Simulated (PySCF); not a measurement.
F₃Ti (SMILES [F][Ti+]([F])[F]), charge +1, singlet, at a GFN2-xTB geometry (such geometries of metal compounds can be far from the true shape) (the multiplicity is a formal guess).

The PySCF input:
```python
from pyscf import gto, scf, dft

mol = gto.M(
    atom='''
Ti   -0.084751    0.131995    0.303328
F    -1.231442   -0.973391   -0.233743
F     0.048766    1.322898   -0.875294
F     1.389845   -0.672161    0.367570
''',
    basis='def2-tzvp',
    charge=1,
    spin=0,
    verbose=3,
)

mf = dft.RKS(mol)
mf.xc = 'b3lyp5'
mf = mf.density_fit(auxbasis='def2-universal-jkfit')
mf.kernel()
```

Question: What does this run give for the Mulliken (on the basis functions themselves) charges in atom order, HOMO energy, nuclear repulsion energy, total energy, number of basis functions?

Answer: 
| Quantity | Result |
|---|---|
| Mulliken (on the basis functions themselves) charges in atom order | Ti1 1.79, F2 -0.26, F3 -0.26, F4 -0.26 |
| HOMO energy | -18.70 eV |
| nuclear repulsion energy | 234.5254 Eh |
| total energy | -1148.8247 Eh |
| number of basis functions | 138 |
